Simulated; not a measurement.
Species: C₄H₈, charge 0, singlet. C4H8 (but-1-ene, SMILES C(C=C)C).
B3LYP-D3(BJ)/def2-TZVP minimum from the program:
```
C
H 1 1.0930
H 1 1.0958 2 106.70
C 1 1.4976 2 109.53 3 -117.97
C 4 1.3267 1 125.34 2 -3.17
H 5 1.0825 4 121.76 1 -179.40
H 5 1.0846 6 116.82 4 179.85
H 4 1.0881 5 118.95 6 -0.39
C 1 1.5323 2 110.02 3 117.85
H 9 1.0914 1 110.81 2 60.95
H 9 1.0914 10 108.23 1 122.00
H 9 1.0923 10 107.72 11 116.35
```
Charge 0, spin multiplicity 1.

Atomisation energy term by term, kcal/mol (programs: the program). UHF or UKS for unpaired electrons; spin-orbit terms are left out. Correlated methods leave the cores frozen. Rows without X2C or -DK are non-relativistic. CBS(X,Y): correlation extrapolated as X^-3, Hartree-Fock from the larger set. A bracket is a step between two methods taken in the basis named. '+ core + X2C': CCSD(T) terms for core correlation (cc-pwCVTZ) and scalar relativity (cc-pVTZ-DK). Where a partner has so few electrons that a lower coupled-cluster level is exact, that level stands in.

```tsv
term	basis	kcal/mol
Hartree-Fock	cc-pVQZ	879.37
CCSD correlation	CBS(cc-pVTZ,cc-pVQZ)	257.97
(T)	CBS(cc-pVTZ,cc-pVQZ)	15.21
CCSDT(Q) - CCSD(T)	cc-pVDZ	0.53
core correlation	cc-pwCVTZ	4.56
scalar relativity	X2C, cc-pVTZ-DK	-0.71
minus zero-point energy	B3LYP-D3(BJ)/def2-TZVP, harmonic	-67.90
sum: D0		1089.0
```
